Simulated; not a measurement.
Values are calculated unless marked as measured or tabulated.
Problem. Ionisation of the neptunium ion Np30+, [Kr] 4d10 4f14 5s2 5p1, to [Kr] 4d10 4f14 5s2 as the strength of local exchange is varied. Code: a radial shooting solver on a logarithmic mesh with Libxc functionals. Model: scalar-relativistic Kohn-Sham, Slater X-alpha exchange (alpha = 2/3 is LDA exchange), no correlation, spin-unpolarised, spherical densities, finite nucleus; Fermi nuclear charge, rms radius 5.7436 fm.

| alpha | E(Np30+) (hartree) | exchange (hartree) | IE (eV) | -e of the level emptied (eV) | <r> of it (bohr) |
|---|---|---|---|---|---|
| 0.574 | -28269.9969 | -365.6280 | 946.50 | 929.78 (5p) | 0.6555 |
| 0.667 | -28329.8038 | -425.6592 | 952.65 | 936.00 (5p) | 0.6528 |
| 0.775 | -28399.3972 | -495.6500 | 959.82 | 943.25 (5p) | 0.6497 |
| 0.845 | -28444.5847 | -541.1736 | 964.47 | 947.96 (5p) | 0.6478 |
| 0.877 | -28465.2629 | -562.0260 | 966.60 | 950.11 (5p) | 0.6469 |
| x | -28434.8963 | -531.4080 | 963.47 | 946.95 (5p) | 0.6482 |

Which alpha was used in the last row?

Solution. alpha = 0.83. NIST Atomic Spectra Database: 1020 +/- 50 eV (theoretical). The central value is not met in this range of alpha. Spin polarisation and multiplet splitting are left out, so open shells lie too high by an amount that depends on their filling. Spin-orbit splitting is averaged out at the scalar-relativistic level.

Beside tabulated values, note that spin-unpolarised runs miss the spin-polarisation part of the exchange energy of open shells, and scalar-relativistic runs lack spin-orbit coupling.

Time and hardware: 12 timed runs behind this took 0.1 to 0.12 s of wall time each (median 0.11 s), on one thread (processor not recorded).
